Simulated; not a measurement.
The numbers below are computed, except where a source is named.
Ta, 73 electrons, occupied as [Xe] 4f14 5d3 6s2 (the NIST ground configuration). Code: a radial shooting solver on a logarithmic mesh with Libxc functionals. Model: scalar-relativistic Kohn-Sham, LDA (Slater exchange, Perdew-Wang correlation), spin-polarised, spherical densities, finite nucleus; open shells are filled with parallel spins first (spin-orbit coupling, left out, can overturn this in heavy ions); Fermi nuclear charge, rms radius 5.3507 fm.

Unscreened Slater integrals over Kohn-Sham orbitals (hartree). They are taken over the spin-up orbitals. Empty in this configuration: 6p.

F0(5d,5d): 0.41443
F2(5d,5d): 0.20508
F4(5d,5d): 0.13202
F0(5d,6s): 0.32074
G2(5d,6s): 0.10260
F0(5d,4f): 0.55402
F2(5d,4f): 0.11521
F4(5d,4f): 0.052743
G1(5d,4f): 0.046649
G3(5d,4f): 0.038634
G5(5d,4f): 0.029598
F0(5d,5p): 0.50520
F2(5d,5p): 0.22652
G1(5d,5p): 0.25812
G3(5d,5p): 0.15726
F0(5d,6p): 0.23979
F2(5d,6p): 0.079199
G1(5d,6p): 0.053583
G3(5d,6p): 0.037518
F0(6s,6s): 0.28029
F0(6s,4f): 0.36959
G3(6s,4f): 0.010538
F0(6s,5p): 0.35175
G1(6s,5p): 0.026039
F0(6s,6p): 0.22381
G1(6s,6p): 0.12576
F0(4f,4f): 1.4467
F2(4f,4f): 0.69099
F4(4f,4f): 0.43424
F6(4f,4f): 0.31261
F0(4f,5p): 0.84840
F2(4f,5p): 0.27267
G2(4f,5p): 0.12701
G4(4f,5p): 0.10056
F0(4f,6p): 0.25977
F2(4f,6p): 0.020812
G2(4f,6p): 0.0050017
G4(4f,6p): 0.0044797
F0(5p,5p): 0.69422
F2(5p,5p): 0.37253
F0(5p,6p): 0.25204
F2(5p,6p): 0.045309
G0(5p,6p): 0.0078501
G2(5p,6p): 0.010302
F0(6p,6p): 0.19338
F2(6p,6p): 0.10138

Derived for the open shells (J is the average intra-shell exchange parameter used in DFT+U). 5d: Racah B = F2/49 - 5 F4/441 = 0.002689 hartree, C = 35 F4/441 = 0.01048 hartree, C/B = 3.90, F4/F2 = 0.644, J = (F2 + F4)/14 = 0.02408 hartree.

Timing: the run behind this needed 0.42 s (wall time) on one thread (processor not recorded).
